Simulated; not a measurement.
`BC([SiH3])[SiH2]F` + `OC(F)Cl` → `BOC(F)Cl` + `F[SiH2]C[SiH3]`  (ligand exchange at a B–C bond)

Isolated molecules relaxed with PBE0-D4/def2-TZVP; ΔE leaves out vibrations. CBS: MP2 limit from def2 TZ/QZ plus the TZ coupled-cluster correction, frozen cores. Functionals use def2-TZVPP. B3LYP here is the variant with VWN-RPA as its local correlation; programs differ in this. One conformer a species, not always the lowest.

| level | ΔE (kJ/mol) |
| --- | --- |
| PBE-D4 | -85.3 |
| r2SCAN | -90.2 |
| B3LYP | -103.4 |
| HF/def2-TZVPP | -111.7 |
| MP2/def2-TZVPP | -93.3 |
| CCSD(T)/def2-TZVPP | -95.6 |
| MP2/CBS(def2) | -90.6 |
| CCSD/CBS(def2) | -95.1 |

Question: What does CCSD(T)/CBS give? (An estimate is asked.)

Answer: the program gave: -92.9 kJ/mol. The listed levels differ from it by 7.6, 2.7, -10.5, -18.8, -0.4, -2.7, 2.3, -2.2 kJ/mol.

Largest T1 diagnostic among the species: 0.013.

The D4 term adds +5.3 kJ/mol with B3LYP and +2.7 kJ/mol with PBE0; it sums over pairs of atoms, weighted by their polarisabilities, and B3LYP, whose exchange is more repulsive, gets the larger term. In def2-TZVPP, CCSD(T) changes the Hartree–Fock value by +16.1 kJ/mol (the triples alone add +2.2 kJ/mol) and MP2 changes it by +18.4 kJ/mol.

CCSD(T)/CBS has its own doubt, a few kJ/mol and more with outer-core shells, so smaller differences from it don't rank the levels.

Wall times of runs on species here (6 to 13 atoms): PBE-D4/def2-TZVPP single point (4 runs), 1.5 to 3.7 s each; PBE0-D4/def2-TZVP vibrational analysis (3 runs), 47 s to 2.9 min each. They ran on 2 to 4 threads of Arm Neoverse V1 or Arm Neoverse V2 (where recorded). Some hosts were shared, so the times are rough. The program was a development build.
